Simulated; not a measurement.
The gradient vanishes at this geometry of SnHCl3 (point group C2v).

```xyz
5

Sn     0.0000    -0.1207     0.0000
Cl     2.3942    -0.1300     0.0000
Cl     0.0000     2.2160     0.0000
Cl    -2.3942    -0.1300     0.0000
H      0.0000    -1.8354     0.0000
```
Charge 0, spin multiplicity 1.

Q: Is this stationary point a minimum or a saddle point for B3LYP (VWN5)-D3(BJ)/def2-TZVP with def2 ECPs, restricted? Give the evidence from the Hessian.

A: First-order saddle, 233i cm⁻¹. Harmonic wavenumbers (cm⁻¹): 233i, 143, 167, 234, 291, 343, 358, 770, 1857. The lowest imaginary mode moves mainly H5. Stepping along it and relaxing lowers the energy by 38.2 kcal/mol: the bonds are kept, in a shape that is tetrahedral (that point against this one: Cl–Sn 2.32 against 2.34/2.39 Å; sorted bond angles differing by up to 72°), and the point group is then C3v (minimum). The finite-difference Hessian keeps the D3 coordination weights fixed.
